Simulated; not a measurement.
Ideal-gas functions of `C[O][Al]([F])[F]` at 800 K and 1 bar, from a frequency run at PBE0-D4/def2-TZVP.

Molar mass 96.01 g/mol, point group Cs (symmetry number 1), electronic degeneracy 1, moments of inertia 78.239, 185.49, 260.566 u Å². Harmonic wavenumbers (cm⁻¹, unscaled): 79, 91, 107, 236, 285, 295, 633, 877, 941, 1185, 1193, 1245, 1489, 1496, 1502, 3021, 3089, 3098.

Use S(trans) = R[1.5 ln M + 2.5 ln T − 1.1517]; rotational temperatures θ = 24.2544 K / I; S(rot) = R[ln(√π/σ · √(T³/θAθBθC)) + 1.5]; for each mode x = 1.438777 ν̃/T, S = R[x/(eˣ − 1) − ln(1 − e⁻ˣ)] and H = RT x/(eˣ − 1); 1 cm⁻¹ = 0.0119627 kJ/mol; R = 8.31446 J/(mol·K).

Question: By hand: the entropy, in J/(mol·K).

Answer: Translation 186.3. Rotation: θ = 0.31, 0.1308, 0.0931 K, giving 123.8. Vibration, mode by mode: 24.55, 23.37, 22.03, 15.50, 13.96, 13.68, 7.67, 5.34, 4.87, 3.44, 3.40, 3.16, 2.23, 2.21, 2.19, 0.23, 0.21, 0.21, in all 148.3. Electronic 0.0. Sum 458.4 J/(mol·K).

Question: By hand: H − E and G − E in kJ/mol, counted from the electronic energy.

Answer: Zero-point energy ½ × 20862 × 0.0119627 = 124.8; thermal vibration 52.6; translation, rotation and pV give 4 RT = 26.6. H − E = 204.0 kJ/mol, and G − E = 204.0 − 800 × 458.4/1000 = -162.7 kJ/mol.

Vibration gives 32 % of the entropy, 69.9 J/(mol·K) of it from the modes under 150 cm⁻¹: soft modes count most, and the harmonic formula is weakest for them. The sum counts one conformer and one mirror image; others add a mixing term.

Wall times of runs on this molecule (8 atoms): PBE0-D4/def2-TZVP relaxation, 36 s; PBE0-D4/def2-TZVP vibrational analysis, 1.7 min. They ran on 2 threads (processor not recorded). The program was a development build.
